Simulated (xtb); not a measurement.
xtb input (GFN2-xTB):

```bash
xtb mol.xyz --gfn 2 --sp --chrg -1 --uhf 1
```
mol.xyz:
```
3

Ce     0.03012061     0.11674394     0.06311821
O      1.18509916    -0.17020471    -1.31438552
O     -1.40347359    -0.67618887     0.85677852
```

Output (CeO2⁻, single point. GFN2-xTB keeps the Ce 4f shell in the core, which leaves this anion an even number of valence electrons; despite `--uhf 1`, the energy, gap and dipole below are those of a closed valence shell, with no explicit unpaired electron):

```
-----------------------------------------------------------
     |                   =====================                   |
     |                           x T B                           |
     |                   =====================                   |
     |                         S. Grimme                         |
     |          Mulliken Center for Theoretical Chemistry        |
     |                    University of Bonn                     |
      -----------------------------------------------------------

   xtb is free software: you can redistribute it and/or modify it under
   the terms of the GNU Lesser General Public License as published by
   the Free Software Foundation, either version 3 of the License, or
   (at your option) any later version.

   xtb is distributed in the hope that it will be useful,
   but WITHOUT ANY WARRANTY; without even the implied warranty of
   MERCHANTABILITY or FITNESS FOR A PARTICULAR PURPOSE.  See the
   GNU Lesser General Public License for more details.

   Cite this work as:
   * C. Bannwarth, E. Caldeweyher, S. Ehlert, A. Hansen, P. Pracht,
     J. Seibert, S. Spicher, S. Grimme, WIREs Comput. Mol. Sci., 2020, 11,
     e01493. DOI: 10.1002/wcms.1493

   for GFN2-xTB:
   * C. Bannwarth, S. Ehlert and S. Grimme., J. Chem. Theory Comput., 2019,
     15, 1652-1671. DOI: 10.1021/acs.jctc.8b01176
   for GFN1-xTB:
   * S. Grimme, C. Bannwarth, P. Shushkov, J. Chem. Theory Comput., 2017,
     13, 1989-2009. DOI: 10.1021/acs.jctc.7b00118
   for GFN0-xTB:
   * P. Pracht, E. Caldeweyher, S. Ehlert, S. Grimme, ChemRxiv, 2019, preprint.
     DOI: 10.26434/chemrxiv.8326202.v1
   for GFN-FF:
   * S. Spicher and S. Grimme, Angew. Chem. Int. Ed., 2020, 59, 15665-15673.
     DOI: 10.1002/anie.202004239

   for ALPB and GBSA implicit solvation:
   * S. Ehlert, M. Stahn, S. Spicher, S. Grimme, J. Chem. Theory Comput.,
     2021, 17, 4250-4261. DOI: 10.1021/acs.jctc.1c00471

   for ddCOSMO and CPCM-X implicit solvation:
   * M. Stahn, S. Ehlert, S. Grimme, J. Phys. Chem. A,
     2023, XX, XXXX-XXXX. DOI: 10.1021/acs.jpca.3c04382

   for DFT-D4:
   * E. Caldeweyher, C. Bannwarth and S. Grimme, J. Chem. Phys., 2017,
     147, 034112. DOI: 10.1063/1.4993215
   * E. Caldeweyher, S. Ehlert, A. Hansen, H. Neugebauer, S. Spicher,
     C. Bannwarth and S. Grimme, J. Chem. Phys., 2019, 150, 154122.
     DOI: 10.1063/1.5090222
   * E. Caldeweyher, J.-M. Mewes, S. Ehlert and S. Grimme, Phys. Chem. Chem. Phys.
     2020, 22, 8499-8512. DOI: 10.1039/D0CP00502A

   for sTDA-xTB:
   * S. Grimme and C. Bannwarth, J. Chem. Phys., 2016, 145, 054103.
     DOI: 10.1063/1.4959605

   in the mass-spec context:
   * V. Asgeirsson, C. Bauer and S. Grimme, Chem. Sci., 2017, 8, 4879.
[...]
         7        2.0000           -0.1655716              -4.5054
         8        2.0000           -0.1563766              -4.2552 (HOMO)
         9                         -0.1148156              -3.1243 (LUMO)
        10                         -0.1082807              -2.9465
        11                         -0.1075943              -2.9278
        12                         -0.0924223              -2.5149
        13                         -0.0710566              -1.9335
       ...                                ...                  ...
        17                          0.4124069              11.2222
      -------------------------------------------------------------
                  HL-Gap            0.0415609 Eh            1.1309 eV
             Fermi-level           -0.1355968 Eh           -3.6898 eV

 SCC (total)                   0 d,  0 h,  0 min,  0.011 sec
 SCC setup                      ...        0 min,  0.000 sec (  1.240%)
 Dispersion                     ...        0 min,  0.000 sec (  0.370%)
 classical contributions        ...        0 min,  0.000 sec (  0.206%)
 integral evaluation            ...        0 min,  0.001 sec (  7.046%)
 iterations                     ...        0 min,  0.009 sec ( 81.848%)
 molecular gradient             ...        0 min,  0.001 sec (  7.953%)
 printout                       ...        0 min,  0.000 sec (  1.082%)

         :::::::::::::::::::::::::::::::::::::::::::::::::::::
         ::                     SUMMARY                     ::
         :::::::::::::::::::::::::::::::::::::::::::::::::::::
         :: total energy              -9.275130330871 Eh    ::
         :: gradient norm              0.068776848100 Eh/a0 ::
         :: HOMO-LUMO gap              1.130930705089 eV    ::
         ::.................................................::
         :: SCC energy                -9.328840080617 Eh    ::
         :: -> isotropic ES            0.227391652816 Eh    ::
         :: -> anisotropic ES          0.034622017682 Eh    ::
         :: -> anisotropic XC         -0.031207987765 Eh    ::
         :: -> dispersion             -0.001240171158 Eh    ::
         :: repulsion energy           0.053709749747 Eh    ::
         :: add. restraining           0.000000000000 Eh    ::
         :: total charge              -1.000000000001 e     ::
         :::::::::::::::::::::::::::::::::::::::::::::::::::::

           -------------------------------------------------
          |                Property Printout                |
           -------------------------------------------------

    * Orbital Energies and Occupations

         #    Occupation            Energy/Eh            Energy/eV
      -------------------------------------------------------------
         1        2.0000           -0.4348323             -11.8324
         2        2.0000           -0.4156178             -11.3095
         3        2.0000           -0.1980855              -5.3902
         4        2.0000           -0.1967147              -5.3529
         5        2.0000           -0.1734433              -4.7196
         6        2.0000           -0.1725806              -4.6962
         7        2.0000           -0.1655716              -4.5054
         8        2.0000           -0.1563766              -4.2552 (HOMO)
         9                         -0.1148156              -3.1243 (LUMO)
        10                         -0.1082807              -2.9465
        11                         -0.1075943              -2.9278
        12                         -0.0924223              -2.5149
        13                         -0.0710566              -1.9335
        14                          0.0663570               1.8057
        15                          0.1358988               3.6980
        16                          0.2009691               5.4686
        17                          0.4124069              11.2222
      -------------------------------------------------------------
                  HL-Gap            0.0415609 Eh            1.1309 eV
             Fermi-level           -0.1355968 Eh           -3.6898 eV

     #   Z          covCN         q      C6AA      α(0)
     1  58 Ce       1.356     0.208   511.777    49.072
     2   8 O        0.678    -0.604    26.321     6.873
     3   8 O        0.678    -0.604    26.321     6.873

 Mol. C6AA /au·bohr⁶  :       1043.467843
 Mol. C8AA /au·bohr⁸  :     158498.056828
 Mol. α(0) /au        :         62.817729

Wiberg/Mayer (AO) data.
largest (>0.10) Wiberg bond orders for each atom

 ---------------------------------------------------------------------------
     #   Z sym  total        # sym  WBO       # sym  WBO       # sym  WBO
 ---------------------------------------------------------------------------
     1  58 Ce   4.304 --     2 O    2.152     3 O    2.152
     2   8 O    2.279 --     1 Ce   2.152     3 O    0.126
     3   8 O    2.279 --     1 Ce   2.152     2 O    0.126
 ---------------------------------------------------------------------------

Topologies differ in total number of bonds
Note: The following floating-point exceptions are signalling: IEEE_DENORMAL
normal termination of xtb
Writing topology from bond orders to xtbtopo.mol

molecular dipole:
                 x           y           z       tot (Debye)
 q only:        0.261       1.012       0.547
   full:        0.524       2.030       1.098       6.015
molecular quadrupole (traceless):
                xx          xy          yy          xz          yz          zz
 q only:       -4.106      -2.415       5.255       8.936       1.159      -1.149
  q+dip:       -4.012      -1.956       5.179       8.148       1.492      -1.167
   full:       -6.226      -3.548       7.981      13.385       1.859      -1.755

           -------------------------------------------------
          | TOTAL ENERGY               -9.275130330871 Eh   |
          | GRADIENT NORM               0.068776848100 Eh/α |
          | HOMO-LUMO GAP               1.130930705089 eV   |
           -------------------------------------------------

------------------------------------------------------------------------
------------------------------------------------------------------------
 total:
 SCF:
```
